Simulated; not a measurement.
Saddle point of C$_{3}$H$_{9}$B, singlet (C₃H₉B ([CH3][BH][CH2][CH3]) → CH₃B ([BH][CH2]) + C₂H₆ (CC); bonds formed: C2–H5; bonds broken: B1–C2, C4–H5), PBE0-D4/def2-TZVP structure:

```
13
angstrom
B -0.2615 1.0323 0.3349
C 0.5801 -0.4948 0.0958
C -0.2452 -1.7360 0.3728
C -0.0219 2.0565 -0.6468
H -0.2350 0.3174 -0.7089
H -1.0433 0.9540 1.2287
H 1.2114 -0.6109 -0.7927
H 1.2786 -0.2914 0.9131
H 0.3945 -2.6136 0.4872
H -0.8274 -1.6186 1.2881
H -0.9479 -1.9392 -0.4392
H 0.6699 1.9385 -1.4782
H -0.5521 3.0056 -0.6550
```

Energies are electronic, without zero-point energy. Barriers and step energies count from the start structure reached by relaxing down the imaginary mode; all methods use the PBE0-D4 structures, on which another method's saddle can fall below an end. Program: an electronic-structure code. Basis: def2-TZVPP, with def2-QZVPP for the basis limit. Cores are frozen in the correlated methods. B3LYP uses VWN-RPA correlation. Extrapolation: Hartree–Fock as exp(−7.88 √X), correlation as X^−2.97.

```tsv
method	barrier (eV)	step energy (eV)
SPW92	2.174	2.228
PBE-D4	2.334	1.992
BLYP-D4	2.461	1.778
r2SCAN-D4	2.525	2.031
B97M-V	2.661	1.974
PBE0-D4	2.587	2.123
B3LYP-D4	2.657	1.910
r2SCAN0-D4	2.695	2.127
BHLYP-D4	2.963	2.038
CAM-B3LYP-D4	?	2.010
wB97X-V	2.808	2.097
wB97M-V	2.706	1.993
B2PLYP	?	1.944
PBE-QIDH	2.731	2.181
RPA on PBE	2.639	1.916
HF	3.500	1.963
MP2	?	2.050
CCSD	2.838	1.992
CCSD(T)	2.678	1.970
```

**Question.** Fill in the withheld barriers. (An estimate is asked for; the value comes from the calculation.)

**Answer.** The calculation gives: B2PLYP 2.688; CAM-B3LYP-D4 2.769; MP2 2.620 eV. Each is the energy of the saddle less that of the start structure, by the same method.

For comparison, the barrier by CCSD(T) at an estimated basis limit (MP2 extrapolated from triple and quadruple zeta, plus CCSD(T) − MP2 in triple zeta) is 2.666 eV.

No T1 diagnostic of these runs exceeds 0.011.

Labels in which every atom is bracketed show which atoms are joined, not bond orders.

For scale, one of the runs: CCSD(T)/def2-TZVPP, 250 basis functions, launched by `dft run in.yaml --threads 4 --pin off --events-out ev --progress --plain --max-ram 9574MiB`. Time: 2.2 min of wall clock on 4 CPU threads of an Intel Xeon; the host was shared. Peak host memory: 5.5 GiB.
